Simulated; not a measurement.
PBE against CCSD(T) for OsH5. Each level is taken at its own relaxed geometries (where no basis is named, def2-TZVP with def2 ECPs; no orbitals frozen; DFT functionals carry a dispersion term only where D3 is named).

The structure compared is the lowest at CCSD(T) among those that both levels reach and that pass the checks made (modes over 15 cm⁻¹, clear bonding, no singlet with degenerate open orbitals and, where defined, T1 under 0.022 for singlets or 0.03 for open shells and <S²> within 0.1 of the pure value). Its geometry at CCSD(T):

```xyz
6

Os    -0.3097    -0.1674     0.2546
H      0.5295    -0.1697     1.6843
H      1.1315     0.4610     0.1366
H      0.0669     0.7798    -0.9481
H     -1.6293     0.4758    -0.5157
H      0.2112    -1.3795    -0.6117
```
Charge 0, spin multiplicity 2.

| quantity | PBE | r2SCAN | B3LYP (VWN5) | PBE0 | CCSD(T) |
|---|---|---|---|---|---|
| shortest Os–H bond of the doublet (Å) | ? | 1.574 | 1.582 | 1.571 | 1.577 |
| longest Os–H bond of the doublet (Å) | ? | 1.658 | 1.667 | 1.658 | 1.658 |
| highest mode of the doublet (cm⁻¹) | ? | 2342 | 2300 | 2357 | 2350 |
| harmonic zero-point energy of the doublet (kcal/mol) | ? | 22.07 | 21.48 | 22.06 | 22.11 |

Question: Estimate the withheld PBE values from the levels shown.

Answer: 
- shortest Os–H bond of the doublet (Å), PBE: 1.583
- longest Os–H bond of the doublet (Å), PBE: 1.666
- highest mode of the doublet (cm⁻¹), PBE: 2283
- harmonic zero-point energy of the doublet (kcal/mol), PBE: 21.41

PBE − CCSD(T): shortest Os–H bond of the doublet (Å) +0.006; longest Os–H bond of the doublet (Å) +0.008; highest mode of the doublet (cm⁻¹) -67; harmonic zero-point energy of the doublet (kcal/mol) -0.70.

Open shells are unrestricted. CCSD(T) started from a stationary point reached with PBE0/def2-TZVP with def2 ECPs. Only some starts were tried; other isomers or loose complexes may lie lower. Multiplicity 4 is left out (no frequencies computed at CCSD(T)). Modes are matched by rank, not by symmetry. The multiplicity alone is fixed; the levels may sit in different spatial states. 

CCSD(T) is a level with limits of its own, so these are differences from it and not errors. Differences are taken before rounding.
Like structures have the same bonds, angles within 12° and torsions within 30°; open shells and d-metal species must also agree within 0.045 Å and 12 % in the top mode, and such a diatomic may not be both longer by over 0.015 Å and stiffer by over 3 % at one level, to screen out the grossest mismatches of electronic state.
Spin–orbit coupling is left out, which matters for heavy atoms.
CCSD(T): Frozen orbitals beyond the core potentials: 0.
Bonds are judged by distance (1.2 times the sum of covalent radii, 1.32 for bridging hydrogen, 1.5 where pieces are held stiffly; atoms across a flat four-ring of two O, N, S or halogen bridges, and doubly bridged s-block atoms, are not joined).
